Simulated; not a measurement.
Basis sets compared for Au(NCMe)H (C2H4AuN). Charge 0, multiplicity 1. Geometry B3LYP-D4/def2-SVP. The program on 4 threads of Arm Neoverse V1 on a shared host; times are rough, and most runs start from earlier orbitals.

```xyz
8

Au    1.9364    2.2539   -0.2847
N     0.5557    0.6546   -0.0779
C    -0.1922   -0.2185    0.0307
C    -1.1334   -1.3190    0.1667
H    -0.5881   -2.2637    0.3123
H    -1.7515   -1.3989   -0.7402
H    -1.7898   -1.1476    1.0331
H     2.9628    3.4390   -0.4401
```

In the def2 sets Au takes a core potential; there is no spin–orbit coupling.

Binding counts from free atoms (Au doublet, N quartet, C triplet, H doublet) in the same basis, without a counterpoise term.

```
                         level  functions  energy (Eh)  HOMO (eV)  LUMO (eV)  binding per atom (eV)  wall time
               PBE-D4/def2-SVP         94    -268.8856      -5.44      -1.50                   4.02     0.81 s
PBE-D4/def2-TZVP (with forces)        157    -269.0430      -5.47      -1.57                   3.99      1.6 s
           r2SCAN-D4/def2-TZVP        157    -269.1457      -5.66      -1.32                   3.88      2.7 s
              PBE0-D4/def2-SVP         94    -268.8424      -6.38      -0.53                   3.89     0.95 s
             PBE0-D4/def2-TZVP        157    -268.9981      -6.40      -0.59                   3.87      2.7 s
```

(1) Estimate the rows for PBE-D4/def2-TZVPD, r2SCAN-D4/def2-TZVPD, PBE0-D4/def2-TZVPD.

Results:

(1) 
| level | functions | energy (Eh) | HOMO (eV) | LUMO (eV) | binding per atom (eV) | wall time |
| --- | --- | --- | --- | --- | --- | --- |
| PBE-D4/def2-TZVPD | 190 | -269.0439 | -5.48 | -1.60 | 4.00 | 1.9 s |
| r2SCAN-D4/def2-TZVPD | 190 | -269.1464 | -5.66 | -1.36 | 3.88 | 3.3 s |
| PBE0-D4/def2-TZVPD | 190 | -268.9988 | -6.41 | -0.62 | 3.87 | 2.7 s |
